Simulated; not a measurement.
C$_{3}$H$_{12}$AlN, triplet, at a GFN2-xTB geometry (such geometries of metal compounds can be far from the true shape) (a higher spin typed on purpose: for a closed-shell molecule this is an excited state); HF/6-31G**.

The program was given this input:
Input:
```yaml
crystal:
  periodic: [false, false, false]
  atoms:
    - {symbol: Al, position_ang: [0.81356626, 1.36163868, 0.78662404]}
    - {symbol: H, position_ang: [2.21764177, 0.67308029, 0.37485736]}
    - {symbol: H, position_ang: [-0.51716751, 1.22694123, 1.99883333]}
    - {symbol: H, position_ang: [0.90272358, 0.52152248, 2.27199629]}
    - {symbol: C, position_ang: [0.30701776, -0.29210610, -1.58312928]}
    - {symbol: N, position_ang: [-0.22216297, -0.29253438, -0.23009154]}
    - {symbol: C, position_ang: [-1.66044059, -0.09487296, -0.26399794]}
    - {symbol: C, position_ang: [0.10593015, -1.54259734, 0.42991302]}
    - {symbol: H, position_ang: [-0.11512304, -1.10272099, -2.18760537]}
    - {symbol: H, position_ang: [1.38955887, -0.39847419, -1.53894685]}
    - {symbol: H, position_ang: [0.07977545, 0.66413217, -2.05575179]}
    - {symbol: H, position_ang: [-2.04864497, -0.09838585, 0.75317308]}
    - {symbol: H, position_ang: [-2.16599994, -0.87447886, -0.84565974]}
    - {symbol: H, position_ang: [-1.87575582, 0.87779813, -0.70786795]}
    - {symbol: H, position_ang: [-0.27655174, -2.40925879, -0.12169005]}
    - {symbol: H, position_ang: [1.18913326, -1.61606145, 0.51350198]}
    - {symbol: H, position_ang: [-0.31585418, -1.54019797, 1.43297298]}
basis:
  gaussian:
    orbitals: 6-31G__.json
    fitting: {mean_field: cc-pVTZ-JKFIT}
hamiltonian:
  xc: hf
magnetization: {spin_polarized: true, initial_magnetization: 2}
```
The basis file holds 6-31G** in the JSON format of the Basis Set Exchange.

It wrote (shortened):

```
Functional definition: HF
797 factors; integrals over basis functions are off by at most 1.1e-1 eV
mean field evaluation 1: about -11338.7185 eV, gradient 1.9e1 eV
mean field evaluation 2: about -11341.2190 eV, gradient 5.3e0 eV
mean field evaluation 4: about -11341.5243 eV, gradient 7.6e-1 eV
mean field evaluation 8: about -11341.5374 eV, gradient 1.7e-5 eV
mean field -11341.53736033 eV, -416.7938104219 hartree, gradient 1.7e-5 eV, S^2 2.022151; 0 other end points of the search recorded, 0 dependent functions left out
reference -11341.53736033 eV, -416.7938104219 hartree; 26, 24 occupied and 113, 115 virtual orbitals, 797 factors
Total energy: -11341.53736033 eV, -416.7938104219 hartree
```
